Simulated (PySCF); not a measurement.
## Trend along the alkali metals: MF molecules

CCSD(T) with triple-zeta basis sets in PySCF, for the lowest determinant that a PBE0 search found; no spin–orbit coupling. De refers to high-spin ground-configuration atoms.

```json
{"M": "Li", "basis": "x2c-TZVPPall", "reference, frozen orbitals": "RHF, 1", "state (unpaired electrons)": "singlet (closed shell)", "Re (Å)": "1.572", "ωe (cm⁻¹)": "912", "De (eV)": "5.64"}
{"M": "K", "basis": "x2c-TZVPPall", "reference, frozen orbitals": "RHF, 6", "state (unpaired electrons)": "singlet (closed shell)", "Re (Å)": "2.217", "ωe (cm⁻¹)": "422", "De (eV)": "4.63"}
{"M": "Rb", "basis": "def2-TZVPP", "reference, frozen orbitals": "RHF, 1", "state (unpaired electrons)": "singlet (closed shell)", "Re (Å)": "2.344", "ωe (cm⁻¹)": "369", "De (eV)": "4.55"}
{"M": "Cs", "basis": "def2-TZVPP", "reference, frozen orbitals": "RHF, 1", "state (unpaired electrons)": "singlet (closed shell)", "Re (Å)": "2.381", "ωe (cm⁻¹)": "348", "De (eV)": "4.81"}
{"M": "Fr", "basis": "cc-pVTZ-X2C/cc-pVTZ-DK", "reference, frozen orbitals": "RHF, 35", "state (unpaired electrons)": "singlet (closed shell)", "Re (Å)": "2.410", "ωe (cm⁻¹)": "357", "De (eV)": "4.82"}
```

Question: The row for M = Na is missing. Estimate Re, ωe and De as the mean of the rows for Li and K, and compare with the calculation.

Answer: The means are 1.895 Å, 667 cm⁻¹ and 5.13 eV. RHF-CCSD(T) in x2c-TZVPPall gives NaF as a singlet (closed shell) with Re = 1.920 Å, ωe = 545 cm⁻¹, De = 4.62 eV, so the estimate is off by -2.6 pm, +22 % and +0.51 eV.

The rows differ in basis set, which adds steps of its own.

Correlated steps freeze the inner cores (1 to 35 orbitals); shallow outer-core shells are correlated. Spin–orbit coupling is left out, which matters for elements this heavy, above all for dissociation energies. Where the molecule has an RHF reference, its open-shell atoms are computed with UHF.
